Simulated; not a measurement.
Values are calculated unless marked as measured or tabulated.
All-electron atom: the sulfur ion S2+ in [Ne] 3s2 3p2. Level of theory: non-relativistic Kohn-Sham, LDA (Slater exchange, Perdew-Wang correlation), spin-polarised, spherical densities, point nucleus; open shells are filled with parallel spins first (a radial shooting solver on a logarithmic mesh with Libxc functionals).

Normalised radial functions P(r) = r R(r), r in bohr:

```
   r/bohr * 2p up, o 2p down, + 3p up (the largest magnitude, 1.45, reaches the edge; | marks zero, & curves that meet)
 0.003129                             &
 0.003528                             &
 0.003977                             &
 0.004485                             &
 0.005056                             &
 0.005701                             &
 0.006428                             &
 0.007247                             &
 0.008171                             &
 0.009213                             &
  0.01039                             &
  0.01171                             &
  0.01321                             &
  0.01489                             &
  0.01679                             +&
  0.01893                             +&
  0.02134                             +&
  0.02406                             +&
  0.02713                             +&
  0.03059                             |+&
  0.03449                             |+&
  0.03889                             |+ &
  0.04384                             |+ &
  0.04943                             |+  &
  0.05574                             | +  &
  0.06284                             | +   &
  0.07085                             | +    &
  0.07989                             |  +    &
  0.09007                             |  +      &
   0.1016                             |   +       &
   0.1145                             |   +        &
   0.1291                             |    +         &
   0.1467                             |    +            &
   0.1654                             |     +             &
   0.1865                             |      +              &
   0.2103                             |      +               &
   0.2371                             |      +                 &
   0.2674                             |      +                  &
   0.3015                             |      +                   &
   0.3399                             |      +                   &
   0.3832                             |     +                   &
   0.4321                             |    +                   &
   0.4872                             |  +                   &
   0.5493                             |+                   &
   0.6193                            +|                 &
   0.6983                         +   |              &
   0.7873                      +      |           &
   0.8877                    +        |        &
    1.001                  +          |      &
    1.128                +            |    &
    1.272              +              |  &
    1.435              +              | &
    1.617              +              |&
    1.824               +             |&
    2.056                +            &
    2.318                  +          &
    2.614                     +       &
    2.947                       +     &
    3.323                         +   &
    3.747                          +  &
    4.224                           + &
    4.763                            +&
     5.37                             &
    6.055                             &
```

2p up: eigenvalue -182.36 eV, 0 radial nodes, <r> = 0.443 bohr, 90 % of the charge inside 0.739 bohr. 2p down: eigenvalue -181.81 eV, 0 radial nodes, <r> = 0.443 bohr, 90 % of the charge inside 0.738 bohr. 3p up: eigenvalue -28.978 eV, 1 radial node at r = 0.576 bohr, <r> = 1.75 bohr, 90 % of the charge inside 2.67 bohr.

Run time: the calculation behind this took 0.1 s of wall time on one thread (processor not recorded).
